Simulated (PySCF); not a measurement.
# Dipole moment and polarisability of `NBNC=O`

Species: CH5BN2O.
Structure used (PBE0-D3(BJ)/def2-SVP), in Å, numbered top down from 1:
```xyz
10
CH5BN2O angstrom
N     -1.368   -0.075   -0.446
B     -0.726    0.181    0.758
N      0.719    0.367    0.810
C      1.583    0.313   -0.245
O      1.273    0.098   -1.395
H     -0.835   -0.139   -1.308
H     -2.365   -0.209   -0.517
H     -1.333    0.261    1.800
H      1.152    0.556    1.705
H      2.646    0.491    0.048
```

Level: CAM-B3LYP/def2-SVPD (PySCF), static field, nuclei fixed, core orbitals frozen in the response. The polarisability tensor in these axes (au):

```
x   54.76  2.50 -1.07
y    2.50 33.69  2.85
z   -1.07  2.85 52.66
```

**Question.** Give the principal values, the mean and the anisotropy Δα = √{½[(α1 − α2)² + (α2 − α3)² + (α1 − α3)²]}.

**Answer.** Principal values 32.95, 52.87 and 55.29 au; mean 47.04 au = 6.97 Å³ = 7.76 × 10⁻⁴⁰ C²·m²/J; Δα = 21.23 au (45 % of the mean).

**Question.** What is the dipole moment, and where does it point?

**Answer.** (-0.17, 0.33, 2.25) D, 2.28 D in size, pointing from the negative to the positive side. Measured along this direction, the outermost atoms are O5 at the negative end and H8 at the positive end.

**Question.** In a dilute gas of rigid molecules at 500 K, how does the orientational term μ²/3kT compare with the electronic polarisability?

**Answer.** In Gaussian units μ²/3kT = 25.16 Å³ against 6.97 Å³, a ratio of 3.61; the Debye molar polarisation (4π/3)N_A(α + μ²/3kT) is 81.1 cm³/mol, leaving out the vibrational part.

**Question.** Give the eigenvalues of the traceless quadrupole moment Θ = ½Σq(3rr − r²1), origin at the centre of nuclear charge.

**Answer.** -8.69, -3.53, 12.22 D·Å. The values depend on the origin, since the dipole doesn't vanish. The electronic extent ⟨r²⟩ about the same centre is 403 bohr², a root-mean-square distance of 1.72 Å for the 38 electrons.

**Question.** Give the principal axes and the span of the nuclei along them.

**Answer.** Largest value along (0.95, 0.07, -0.31), where the nuclei span 4.62 Å; middle along (0.29, 0.18, 0.94), 3.54 Å; least along (-0.12, 0.98, -0.15), 0.01 Å. The response follows the extents in order.

**Question.** What would n − 1 = 2πNα be for an ideal gas of these molecules at 400 K and 1 atm, electronic part alone?

**Answer.** N = p/kT = 1.8347 × 10¹⁹ cm⁻³, so n − 1 = 2π × N × 6.97 × 10⁻²⁴ cm³ = 804 × 10⁻⁶ at long wavelengths.

The structure is a single PBE0-D3(BJ)/def2-SVP conformer in the gas phase; no vibrational or solvent corrections.

Timing: the TDDFT CAM-B3LYP/def2-SVPD run behind this (10 atoms in its input) took 48 s of wall time on one thread (processor not recorded).
